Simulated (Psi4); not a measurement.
Cl$_{4}$Ti (SMILES [Cl][Ti]([Cl])([Cl])[Cl]), singlet, at a GFN2-xTB geometry (such geometries of metal compounds can be far from the true shape). Base run: PBE0/aug-cc-pVDZ in Psi4.

Psi4 was given this input:
```
memory 2 GB

molecule mol {
0 1
  Ti   -0.000000   -0.000000   -0.000000
  Cl    1.685986   -0.532548   -1.153627
  Cl    0.612700    0.476490    1.963305
  Cl   -0.945935    1.675824   -0.868235
  Cl   -1.352752   -1.619767    0.058556
}

set basis aug-cc-pvdz
set reference rks

energy('pbe0')
print_variables()
```

Variants of this job, named by their change:

```
change                                                   ΔE vs base (mEh)  basis functions  orbitals kept  SCF cycles
-------------------------------------------------------  ----------------  ---------------  -------------  ----------
base                                                                0.000              167            167           8
s_tolerance = 1e-6 (with s_orthogonalization canonical)             0.000              167            167           8
s_tolerance = 1e-5 (with s_orthogonalization canonical)             0.000              167            167           8
s_tolerance = 1e-3 (with s_orthogonalization canonical)                 …              167              …           8
s_tolerance = 1e-4 (with s_orthogonalization canonical)             4.065              167            164           8
s_orthogonalization = partialcholesky                               0.000              167            167           8
puream = off                                                       -8.115              185            185           8
s_orthogonalization = symmetric                                     0.000              167            167           8
s_tolerance = 1e-2 (with s_orthogonalization canonical)                 …              167              …           8
```

Question: What belongs in the gaps?

Answer: 
- s_tolerance = 1e-3 (with s_orthogonalization canonical), ΔE vs base (mEh): 5.760
- s_tolerance = 1e-3 (with s_orthogonalization canonical), orbitals kept: 163
- s_tolerance = 1e-2 (with s_orthogonalization canonical), ΔE vs base (mEh): 36.185
- s_tolerance = 1e-2 (with s_orthogonalization canonical), orbitals kept: 156
